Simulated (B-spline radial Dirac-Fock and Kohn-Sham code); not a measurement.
Level of theory: multi-electron Dirac-Fock with separately optimised hole states, Breit and Lamb-shift corrections added in first order; a radial atomic solver. Correlation and solid-state effects are left out.

Question: Identify the element and charge state from the binding energies below (tabulated ground configuration; the least bound level is included).

| level | binding energy (eV) |
| --- | --- |
| 1s | 64265.2 |
| 3s | 3458.5 |
| 3p3/2 | 2986.0 |
| 4s | 1375.4 |
| 4p1/2 | 1275.5 |
| 4p3/2 | 1209.0 |
| 4d | 1039.4 |

Answer: Lu²⁷⁺: Z = 71 with 44 electrons, [Kr] 4d8. The hydrogen-like estimate √(E/Ry) = 68.7 for the K level lies 2.3 below Z (screening lowers it, relativity raises it); the outermost level, at 1039.4 eV, points to the charge.

Question: Identify the element and charge state from the binding energies below (tabulated ground configuration; the least bound level is included).

```tsv
level	binding energy (eV)
1s	125316.9
2s	28869.8
2p1/2	28100.3
2p3/2	24040.7
3s	11360.9
3p1/2	11048.3
3p3/2	9969.5
```

Answer: Np⁷⁵⁺: Z = 93 with 18 electrons, [Ne] 3s2 3p6. The hydrogen-like estimate √(E/Ry) = 96.0 for the K level lies 3.0 above Z (screening lowers it, relativity raises it); the outermost level, at 9969.5 eV, points to the charge.

Question: An atom or ion in its tabulated ground configuration has these computed binding energies (the last is its least bound level). Which is it?

| level | binding energy (eV) |
| --- | --- |
| 1s | 104556.0 |
| 2s | 21995.6 |
| 3s | 7818.7 |
| 3p3/2 | 6805.2 |
| 3d3/2 | 6319.1 |
| 3d5/2 | 6174.6 |
| 4s | 3827.9 |

Answer: Fr⁵⁷⁺: Z = 87 with 30 electrons, [Ar] 3d10 4s2. The hydrogen-like estimate √(E/Ry) = 87.7 for the K level lies 0.7 above Z (screening lowers it, relativity raises it); the outermost level, at 3827.9 eV, points to the charge.
